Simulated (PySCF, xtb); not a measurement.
Sb(Me)(TeH)2 (CH₅SbTe₂), SMILES [CH3][Sb]([TeH])[TeH].

xtb 6.7.1 with GFN2-xTB at its own geometry gives an orbital gap of 3.55 eV and a dipole moment of 2.42 D.

Geometry: B3LYP-D3(BJ)/def2-SVP. The structure was generated by enumeration; whether it is a known compound was not checked. The def2 effective core potentials stand for the cores of Sb, Te; spin–orbit coupling is left out.

Task: What does PBE0/def2-TZVP in PySCF give? (Estimate from the structure and the level; the computed values follow.)

Result: gap 4.23 eV (levels -6.17 and -1.95 eV), dipole 1.45 D.
